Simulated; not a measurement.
All-electron atom: Fm II in [Rn] 5f12 7s1. Calculated with a radial shooting solver on a logarithmic mesh with Libxc functionals: scalar-relativistic Kohn-Sham, PBE, spin-unpolarised, spherical densities, finite nucleus; Fermi nuclear charge, rms radius 5.89 fm (estimated from 0.836 A^(1/3) + 0.57 fm).

Local quantities along the radius. ELF = 1/(1 + alpha^2) is the electron localisation function; alpha = (tau - tau_W)/tau_unif compares the Pauli kinetic energy density with that of the uniform gas. tau is taken from the large components.

r (bohr)    ELF    alpha
0.001521  0.999  0.02629
0.001785  0.999  0.03006
0.002095  0.999  0.03494
0.002458  0.998  0.04139
0.002885  0.998  0.05010
0.003385  0.996  0.06214
0.003973  0.994  0.07924
0.004625  0.990   0.1027
0.005428  0.981   0.1394
0.006369  0.963   0.1961
0.007474  0.925   0.2852
0.008771  0.847   0.4258
0.01029   0.709   0.6403
0.01208   0.534   0.9337
0.01418   0.393    1.242
0.01663   0.336    1.406
0.01937   0.366    1.316
0.02273   0.477    1.048
0.02667   0.618   0.7856
0.0313    0.719   0.6252
0.03673   0.748   0.5809
0.0431    0.694   0.6639
0.05058   0.549   0.9057
0.05935   0.391    1.247
0.06965   0.355    1.347
0.08108   0.464    1.075
0.09515   0.629   0.7685
0.1117    0.701   0.6532
0.131     0.628   0.7704
0.1538    0.422    1.171
0.1805    0.321    1.455
0.2118    0.462    1.079
0.2485    0.660   0.7177
0.2916    0.711   0.6381
0.3395    0.607   0.8051
0.3984    0.373    1.295
0.4675    0.303    1.516
0.5487    0.494    1.013
0.6439    0.634   0.7592
0.7556    0.599   0.8181
0.8867    0.496    1.007
1.041     0.443    1.122
1.221     0.469    1.063
1.422     0.511   0.9786
1.668     0.497    1.006
1.958     0.395    1.237
2.297     0.240    1.780
2.696     0.125    2.645
3.164     0.089    3.202
3.713     0.118    2.736
4.357     0.220    1.881
5.113     0.372    1.300
5.952     0.469    1.065
6.985     0.450    1.107
8.197     0.296    1.544
9.619     0.106    2.908

On this mesh the ELF has minima near r = 0.017, 0.070, 0.18, 0.47, 1.0, 3.2 bohr, which separate the shells, and maxima near 0.037 (0.75), 0.11 (0.70), 0.29 (0.71), 0.64 (0.63), 1.4 (0.51), 6.0 (0.47).

Run time: the run behind this took 0.17 s of wall time on one thread of Arm Neoverse V2. The host was shared, so the time is rough.
